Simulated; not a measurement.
`C[SiH2][Zn][NH2]` + PH₃ → `C[SiH2]P` + `[NH2][ZnH]` at 400 K and 1 bar (cleavage of the Si–Zn bond).

Isolated molecules relaxed with PBE0-D4/def2-TZVP; ΔE leaves out vibrations. CCSD(T)/CBS is the MP2 limit (def2-TZVPP, def2-QZVPP) plus CCSD(T) − MP2 in def2-TZVPP, frozen cores. This one scheme is used for every species. Scalar relativity is left out up to krypton. One conformer a species, not always the lowest.

```
           species  CCSD(T)/CBS energy (Eh)  H − E (kJ/mol)  S (J/(mol·K))
`C[SiH2][Zn][NH2]`              -2164.44585           242.6          418.2
               PH₃               -342.72256            77.1          221.7
        `C[SiH2]P`               -672.28696           216.5          349.4
      `[NH2][ZnH]`              -1834.88092            99.5          279.2
```

H − E and S are ideal-gas, rigid-rotor, harmonic terms from PBE0-D4/def2-TZVP, for one conformer and one mirror image of each species. 1 Eh = 2625.50 kJ/mol, R = 8.31446 J/(mol·K).

Question: By hand: ΔE, ΔH, ΔS and ΔG.

Answer: ΔE = (-672.28696) + (-1834.88092) − (-2164.44585) − (-342.72256) = 0.00053 Eh = 1.4 kJ/mol. Δ(H − E) = 216.5 + 99.5 − 242.6 − 77.1 = -3.7, so ΔH = -2.3 kJ/mol. ΔS = 349.4 + 279.2 − 418.2 − 221.7 = -11.3 J/(mol·K). ΔG = -2.3 − 400 × (-11.3)/1000 = 2.2 kJ/mol.

Question: By hand: the equilibrium constant, and the temperature at which ΔG would vanish if ΔH and ΔS stayed fixed.

Answer: log₁₀ K = −ΔG/(RT ln 10) = -0.3. ΔG = 0 at ΔH/ΔS = 204 K, though so small a ΔH makes that figure unsure.

TΔS isn't small against ΔH here. The sign of ΔG lies within the doubt. A doubt of 5 kJ/mol in ΔE shifts log₁₀ K by 0.7 here. Other conformers and mirror images would add mixing entropy, several J/(mol·K) or more a flexible species. Modes under 60 cm⁻¹, often nearly free rotors, make the harmonic entropy too high. These are equilibria of isolated gas molecules and say nothing of rates. Largest T1 diagnostic: 0.016 (customary marks: 0.02 for closed shells, 0.045 for open ones).

Wall-clock times of runs on species here (4 to 11 atoms): PBE0-D4/def2-TZVPP single point (4 runs), 0.65 to 7.5 s each on 2 to 4 threads; CCSD(T)/def2-QZVPP single point, 10 s on 2 threads; PBE0-D4/def2-TZVP relaxation (4 runs), 2.5 s to 2.9 min each on 2 to 4 threads; MP2/def2-QZVPP single point, 21 s on 2 threads; CCSD(T)/def2-TZVPP single point (2 runs), 1 to 57 s each on 2 threads; PBE0-D4/def2-TZVP vibrational analysis (4 runs), 8.5 s to 4.9 min each on 2 to 4 threads. They ran on Arm Neoverse V1 or Intel Xeon at 2.5 GHz (where recorded). Some hosts were shared, so the times are rough. The program was a development build.
